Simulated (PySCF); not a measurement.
Isomers of C3H10Si2.

All values: CAM-B3LYP/def2-SVPD (PySCF) at PBE0-D3(BJ)/def2-SVP geometries, gas phase, one conformer each. Core orbitals are frozen in the response; Δα² is half the sum of the squared differences of the principal polarisabilities.

**Question.** Rank by dipole moment, lowest first.
A. `[CH3:1][CH:2]1[SiH2:3][CH2:4][SiH2:5]1` with C1–C2–Si3–C4 -145°, C2–Si3–C4–Si5 18°, Si3–C4–Si5–C2 -18°, C1–C2–Si5–C4 145°
B. `[CH3:1][SiH2:2]/[CH:3]=[CH:4]\[SiH3:5]` with C1–Si2–C3–C4 -176°
C. `C[SiH]1C[SiH2]C1`

**Answer.** A (0.50 D), C (0.72 D), B (1.13 D).

All values together:

```json
{"SMILES": "C[SiH2]/C=C\\[SiH3]", "μ (D)": "1.13", "HOMO (eV)": "-9.12", "LUMO (eV)": "0.13", "α (Å³)": "13.86", "Δα (Å³)": "6.30", "ΔSCF removal energy (eV)": "9.82"}
{"SMILES": "C[SiH]1C[SiH2]C1", "μ (D)": "0.72", "HOMO (eV)": "-8.77", "LUMO (eV)": "1.17", "α (Å³)": "12.93", "Δα (Å³)": "3.27", "ΔSCF removal energy (eV)": "9.46"}
{"SMILES": "CC1[SiH2]C[SiH2]1", "μ (D)": "0.50", "HOMO (eV)": "-8.78", "LUMO (eV)": "0.81", "α (Å³)": "13.07", "Δα (Å³)": "2.85", "ΔSCF removal energy (eV)": "9.45"}
{"SMILES": "C[SiH2]/C=C/[SiH3]", "μ (D)": "0.75", "HOMO (eV)": "-9.19", "LUMO (eV)": "0.27", "α (Å³)": "14.06", "Δα (Å³)": "6.10", "ΔSCF removal energy (eV)": "9.88"}
```

Conformers: `[CH3:1][SiH2:2]/[CH:3]=[CH:4]\[SiH3:5]` with C1–Si2–C3–C4 -176°; `[CH3:1][CH:2]1[SiH2:3][CH2:4][SiH2:5]1` with C1–C2–Si3–C4 -145°, C2–Si3–C4–Si5 18°, Si3–C4–Si5–C2 -18°, C1–C2–Si5–C4 145°; `[CH3:1][SiH2:2]/[CH:3]=[CH:4]/[SiH3:5]` with C1–Si2–C3–C4 1°.

Cost: 4 timed runs behind this (TDDFT CAM-B3LYP/def2-SVPD; inputs of 15 atoms) needed 79 s to 2.1 min of wall time each, on one thread of Arm Neoverse V1 or Intel Xeon Platinum 8488C (where recorded). Some hosts were shared with other jobs, which can slow a run.
